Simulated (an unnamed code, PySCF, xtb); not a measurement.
Isomers of C2H4Si. Isolated molecules, 0 K electronic values unless said otherwise. Strings in code marks are SMILES.

Quantity: electronic energy of isomers of C2H4Si relative to `C#C[SiH3]`, in kcal/mol. The restricted reference of `C1=[SiH]C1` and `C=C=[SiH2]` is unstable towards unrestricted orbitals.

Level 1: frozen-core CCSD(T)/cc-pVQZ // ωB97X-D3(BJ)/def2-TZVP (unnamed code)
Level 2: PBE-D3(BJ)/def2-TZVP // ωB97X-D3(BJ)/def2-TZVP (PySCF)
Level 3: frozen-core MP2/cc-pVQZ // ωB97X-D3(BJ)/def2-TZVP (unnamed code)
Level 4: GFN2-xTB (xtb)

```tsv
species	level 1	level 2	level 3	level 4
`C=C=[SiH2]`	22.2	14.9	25.4	22.2
`C1=C[SiH2]1`	8.88	3.06	9.29	24.4
`C1=[SiH]C1`	47.5	38.7	47.2	49.4
```
